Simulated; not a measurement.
All-electron atom: the actinium ion Ac+ in [Rn] 7s2 (the NIST ground configuration).

Method: scalar-relativistic Kohn-Sham, PBE, spin-polarised, spherical densities, finite nucleus; Fermi nuclear charge, rms radius 5.6697 fm; computed with a radial shooting solver on a logarithmic mesh with Libxc functionals.

Energy parts (eV):
part                       energy
total                  -699095.49
kinetic                 810638.63
electron-nucleus      -1759186.19
Hartree                 261545.30
exchange-correlation    -12093.23

Orbitals (lengths in bohr, moments of r in powers of bohr; r(max) is where P^2 peaks; r(90%) holds 90 % of the orbital's charge):
| orbital | occ. | eigenvalue (eV) | <r^4> | r(90%) | <1/r> | r(max) |
|---|---|---|---|---|---|---|
| 1s | 2 | -106996.7 | 2.334e-07 | 0.0264 | 115.7 | 0.008618 |
| 2s | 2 | -19760.83 | 0.00003248 | 0.0939 | 27.25 | 0.05080 |
| 2p | 6 | -16605.89 | 0.00002864 | 0.0909 | 23.16 | 0.04303 |
| 3s | 2 | -4933.453 | 0.001149 | 0.228 | 10.07 | 0.1435 |
| 3p | 6 | -4049.356 | 0.001339 | 0.238 | 8.909 | 0.1455 |
| 3d | 10 | -3240.404 | 0.001031 | 0.223 | 8.297 | 0.1188 |
| 4s | 2 | -1231.175 | 0.02373 | 0.483 | 4.380 | 0.3204 |
| 4p | 6 | -941.8382 | 0.03252 | 0.524 | 3.884 | 0.3409 |
| 4d | 10 | -636.4902 | 0.04156 | 0.559 | 3.507 | 0.3445 |
| 4f | 14 | -307.9905 | 0.05184 | 0.590 | 3.154 | 0.3020 |
| 5s | 2 | -269.6227 | 0.4575 | 1.01 | 1.942 | 0.6741 |
| 5p | 6 | -182.3172 | 0.7581 | 1.15 | 1.679 | 0.7486 |
| 5d | 10 | -87.3035 | 1.684 | 1.40 | 1.372 | 0.8567 |
| 6s | 2 | -47.6122 | 11.59 | 2.27 | 0.8202 | 1.462 |
| 6p | 6 | -27.0345 | 27.49 | 2.82 | 0.6574 | 1.744 |
| 7s | 2 | -9.2645 | 431.1 | 5.62 | 0.3188 | 3.549 |

The highest occupied level is 7s at -9.265 eV. The electron density at the nucleus is 5.31e+06 e/bohr^3 (large components only).

Run time: the run behind this took 0.33 s (wall time) on one thread (processor not recorded).
